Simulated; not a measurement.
Reactions of C4H6F2 (`CC=CC(F)F`).

Computed with an electronic-structure code on PBE0-D4/def2-TZVP structures; ΔE is electronic, products minus reactants. CBS: MP2 limit from def2 TZ/QZ plus the TZ coupled-cluster correction, frozen cores. This one scheme is used for every species. Double bonds are as drawn, so ΔE can hold a change between cis and trans. DFT in def2-TZVPP. Each species was taken in one conformer, which may not be the lowest.

```
                                                 reaction  HF/CBS(def2) (kcal/mol)  ωB97M-V (kcal/mol)  PBE0-D4 (kcal/mol)  MP2/CBS(def2) (kcal/mol)  CCSD(T)/CBS(def2) (kcal/mol)
                  `C/C=C/C(F)F` + NH₃ → `C/C=C/N` + `FCF`                      7.4                 8.7                 7.0                       8.9                           9.3
    `C/C=C/C(F)F` + `CC(=N)N` → `C/N=C(\C)N` + `C=CC(F)F`                     11.2                10.0                10.3                      10.1                           9.9
`C/C=C/C(F)F` + `C[SiH](O)O` → `CO[SiH](C)O` + `C=CC(F)F`                     14.3                16.5                17.2                      18.5                          17.0
                      `C/C=C/C(F)F` + H₂ → `FCF` + `C=CC`                    -13.5                -7.6                -7.9                      -7.5                          -8.2
              `C/C=C/C(F)F` + `C#C` → `C#C/C=C/C` + `FCF`                     -3.3                -1.9                -5.1                      -4.2                          -2.6
```

Largest T1 diagnostic: 0.013, for `C#C`.

Wall times of runs on species here (2 to 13 atoms): PBE0-D4/def2-TZVPP single point (13 runs), 0.05 to 13 s each on 2 to 4 threads, plus one NVIDIA H100 GPU for one of the runs; PBE0-D4/def2-TZVP vibrational analysis (11 runs), 0.15 s to 2.9 min each on 2 to 4 threads. They ran on various AMD EPYC and Arm Neoverse processors (where recorded). Some hosts and some GPUs were shared with other jobs. The program was a development build.
